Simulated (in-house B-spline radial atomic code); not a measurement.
Radial electron density of Mc, [Rn] 5f14 6d10 7s2 7p3. Method: scalar-relativistic (X2C) Hartree-Fock, spin-polarised, averaged over the determinants with the given up and down occupations, Fermi nucleus of rms radius 6.10357 fm. Calculated with a B-spline radial code for spherical atoms.

One-electron X2C: radii and densities carry no picture-change correction, so inner-shell <1/r> comes out high (for 1s by about 2 % at Z = 33, 5 % at 54, 10 % at 75, 30 % at 118) and <r> low.

Columns: r (bohr), 4πr²n(r) (electrons per bohr), bar.

```
0.000174    32.07 ######
 0.00022    40.94 #######
0.000278    51.24 #########
0.000352    63.28 ###########
0.000446    77.18 ##############
0.000564    92.86 #################
0.000714    110.5 ####################
0.000903    129.7 #######################
 0.00114    149.8 ###########################
 0.00145    170.7 ###############################
 0.00183    189.8 ##################################
 0.00232      206 #####################################
 0.00293    216.4 #######################################
 0.00371    219.1 ########################################
 0.00469    212.3 ######################################
 0.00594    196.4 ###################################
 0.00752    175.6 ################################
 0.00951    157.8 ############################
   0.012    153.4 ############################
  0.0152      170 ###############################
  0.0193    204.9 #####################################
  0.0244    237.7 ###########################################
  0.0309    243.7 ############################################
   0.039      217 #######################################
  0.0494    189.4 ##################################
  0.0625    202.4 #####################################
  0.0791    238.7 ###########################################
     0.1    231.1 ##########################################
   0.127    179.4 ################################
    0.16    169.1 ###############################
   0.203    191.4 ###################################
   0.257      154 ############################
   0.325    91.34 ################
   0.411    79.71 ##############
    0.52    79.43 ##############
   0.658    56.43 ##########
   0.833    35.63 ######
    1.05    24.75 ####
    1.33    16.12 ###
    1.69    9.125 ##
    2.13    4.889 #
     2.7    2.514 
    3.42    1.231 
    4.33   0.5088 
    5.47   0.1545 
    6.93  0.02924 
    8.76 0.003108 
    11.1 0.0001511
```

On this grid the curve has 4 maxima, near 0.00371, 0.0309, 0.0791, 0.203 bohr.

The 7p up radial function P(r) = rR(r), positive near the nucleus:

```
r (bohr)          P
0.000278  0.0008004
0.000446   0.001416
0.000714   0.002491
 0.00114   0.004405
 0.00183   0.007913
 0.00293    0.01419
 0.00469    0.02506
 0.00752    0.04235
   0.012    0.06446
  0.0193    0.07962
  0.0309      0.056
  0.0494   -0.03101
  0.0791    -0.1024
   0.127    0.01701
   0.203     0.1332
   0.325    -0.1226
    0.52   -0.07831
   0.833     0.2963
    1.33   -0.04197
    2.13    -0.5728
    3.42    -0.5541
    5.47    -0.2234
    8.76   -0.03215
```

Timing: a run of the calculation behind this took 0.36 s on one thread (processor not recorded).
